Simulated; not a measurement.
Cost and result up the ladder for GaMe2Cl (C₂H₆ClGa) (10 atoms). Total charge 0; singlet. Geometry: PBE-D4/def2-SVP.

```xyz
10

Ga   -0.0128    0.0901   -0.5289
C     1.7948   -0.1509    0.2164
H     1.9208   -1.2009    0.5530
H     1.9422    0.5040    1.0990
H     2.5660    0.0760   -0.5432
C    -1.7808    0.0492    0.3389
H    -1.9077    0.9622    0.9576
H    -1.8688   -0.8278    1.0117
H    -2.5876    0.0186   -0.4172
Cl   -0.0660    0.4796   -2.6874
```

The program on 4 threads of Arm Neoverse V2 on a shared host. Times are rough, and most runs start from the orbitals of an earlier one. r2SCAN0-D4/def2-TZVP serves as the yardstick here, not as an exact answer. Differences are given only for rows in sets of like size (and for xTB, whose basis is part of the method), since another set adds its own error. Binding counts from free atoms at the same level (Ga doublet, C triplet, H doublet, Cl doublet; other spins of the atoms weren't run), without zero-point energy or a counterpoise term.

LC-ωPBE has ω = 0.4 bohr⁻¹. Correlated methods freeze 16 core orbitals; core or outer-core shells of Ga are correlated, in sets that lack core-valence functions.

Correlated methods converge slowly with the basis.

```tsv
level	functions	wall time	binding energy per atom (eV)	difference from r2SCAN0-D4/def2-TZVP (eV)
LDA (SPW92)/def2-TZVP	183	0.9 s	4.04	0.46
PBE0-D4/def2-SVP	108	1.2 s	3.63	–
revPBE-D4/def2-TZVP	183	1.5 s	3.56	-0.03
BLYP-D4/def2-TZVP	183	1.5 s	3.55	-0.04
PBE-D4/def2-TZVP (with forces)	183	1.8 s	3.63	0.05
LC-ωPBE/def2-TZVP	183	1.9 s	3.59	0.01
BHLYP-D4/def2-TZVP	183	2.2 s	3.51	-0.07
PBE0-D4/def2-TZVP	183	2.3 s	3.60	0.02
PBE-D4/def2-TZVPD	228	2.4 s	3.63	0.05
r2SCAN-D4/def2-TZVP	183	3.4 s	3.61	0.03
PBE0-D4/def2-TZVPD	228	3.4 s	3.61	0.02
r2SCAN0-D4/def2-TZVP	183	3.8 s	3.58	0.00
r2SCAN-D4/def2-TZVPD	228	4.8 s	3.61	0.03
CCSD(T)/def2-TZVP	183	45 s	3.50	-0.08
```
